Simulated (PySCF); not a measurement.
CH$_{4}$AlClSe, singlet, at a GFN2-xTB geometry (such geometries of metal compounds can be far from the true shape).

The PySCF input:
```python
from pyscf import gto, scf, mcscf
import numpy

mol = gto.Mole()
mol.atom = '''
    Al    0.24920728   -0.24794525    0.70596465
    Cl    2.23958066    0.11790697    0.71101454
    C    -0.77026390   -1.06851441    2.19926112
    H    -1.15692454   -2.05842947    1.93930134
    H    -1.63726037   -0.46914785    2.49197457
    H    -0.14195835   -1.19084681    3.08496580
    Se   -0.92911104    0.33762532   -1.21560858
    H    -2.16506367   -0.13088059   -0.64590428
'''
mol.basis = 'sto-3g'
mol.verbose = 3
mol.build()

mf = scf.RHF(mol)
mf.kernel()
mc = mcscf.CASSCF(mf, 5, 6)
mc.fix_spin_(ss=0.0)
mc = mc.newton()
mc.kernel()
occ = numpy.linalg.eigvalsh(mc.fcisolver.make_rdm1(mc.ci, mc.ncas, mc.nelecas))[::-1]
ss = mc.fcisolver.spin_square(mc.ci, mc.ncas, mc.nelecas)[0]
print('natural occupations', occ.round(4), ' <S^2>', round(ss, 4))
```

Predict the nuclear repulsion energy from CASSCF(6,5)/STO-3G (PySCF).

361.3880 Eh

Estimate the SCF-reference HOMO-LUMO gap that CASSCF(6,5)/STO-3G returns for this input.

14.77 eV

What is the computed SCF-reference dipole moment (CASSCF(6,5)/STO-3G)?

3.33 D

What number of basis functions does CASSCF(6,5)/STO-3G give?

45

Give the natural occupations of the active orbitals at the level CASSCF(6,5)/STO-3G.

2.00, 1.99, 1.98, 0.02, 0.01

Give the SCF-reference Mulliken (on the basis functions themselves) charges in atom order at the level CASSCF(6,5)/STO-3G.

Al1 1.03, Cl2 -0.48, C3 -0.40, H4 0.04, H5 0.04, H6 0.05, Se7 -0.27, H8 -0.03
